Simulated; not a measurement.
`N[SiH2]C1O[SiH2]1` → `C=N[SiH2][SiH2]O`  (isomerisation)

Isolated molecules relaxed with PBE0-D4/def2-TZVP; ΔE leaves out vibrations. CCSD(T)/CBS is the MP2 limit (def2-TZVPP, def2-QZVPP) plus CCSD(T) − MP2 in def2-TZVPP, frozen cores. Functionals use def2-TZVPP. Each species was taken in one conformer, which may not be the lowest.

`N[SiH2]C1O[SiH2]1`:

Z-matrix (Å, degrees):
```
Si
C 1 1.868
N 1 1.717 2 117.1
H 1 1.488 2 106.9 3 120.6
H 1 1.487 2 106.3 3 -120.2
Si 2 1.811 1 122.8 3 133.8
O 2 1.502 1 113.3 3 66.5
H 2 1.092 1 118.0 3 -65.9
H 3 1.008 1 119.3 2 -66.3
H 3 1.007 1 119.9 2 75.9
H 6 1.478 2 122.4 1 1.2
H 6 1.479 2 121.3 1 160.2
```

`C=N[SiH2][SiH2]O`:

Cartesian coordinates in Å:
```
C -0.153 -2.218 0.603
N 0.142 -1.009 0.789
Si 1.062 -0.003 -0.317
Si -0.472 1.755 -0.597
O -1.298 1.802 0.833
H 0.180 -2.807 -0.266
H -0.774 -2.755 1.329
H 1.467 -0.735 -1.557
H 2.286 0.426 0.411
H 0.160 3.079 -0.832
H -1.382 1.475 -1.744
H -1.219 0.991 1.347
```

| level | ΔE (kJ/mol) |
| --- | --- |
| B2PLYP | -51.4 |
| BHLYP | -58.0 |

Question: What does CCSD(T)/CBS give? (Best estimate.)

Answer: The calculation gave: -45.8 kJ/mol. The listed levels differ from it by -5.6, -12.2 kJ/mol.

Largest T1 diagnostic among the species: 0.013.

At CCSD(T), def2-SVP lies −25.4 kJ/mol from the extrapolated value and def2-TZVPP −4.9 kJ/mol. In def2-TZVPP, CCSD(T) changes the Hartree–Fock value by +27.2 kJ/mol (the triples alone add +2.0 kJ/mol) and MP2 changes it by +39.9 kJ/mol. Leaving LDA and LC-ωPBE aside and taking each functional with its dispersion term where it has one, the values, not all of them listed here, spread over 21.0 kJ/mol, from BLYP-D4 to ωB97M-V. LDA lies +17.7 kJ/mol from PBE without D4.

CCSD(T)/CBS has its own doubt, a few kJ/mol and more with outer-core shells, so smaller differences from it don't rank the levels.

Wall-clock times of runs on species here (12 atoms): BLYP-D4/def2-TZVPP single point (2 runs), 2.4 to 2.5 s each; PBE0-D4/def2-TZVPP single point (2 runs), 3 to 3.6 s each; B97M-V/def2-TZVPP single point (2 runs), 11 s each; wB97M-V/def2-TZVPP single point (2 runs), 11 to 13 s each; PBE0-D4/def2-TZVP relaxation (2 runs), 34 to 84 s each; PBE0-D4/def2-TZVP vibrational analysis (2 runs), 3 to 10 min each. They ran on 4 threads of Arm Neoverse V1 or Arm Neoverse V2 (where recorded). Some hosts were shared, so the times are rough. The program was a development build.
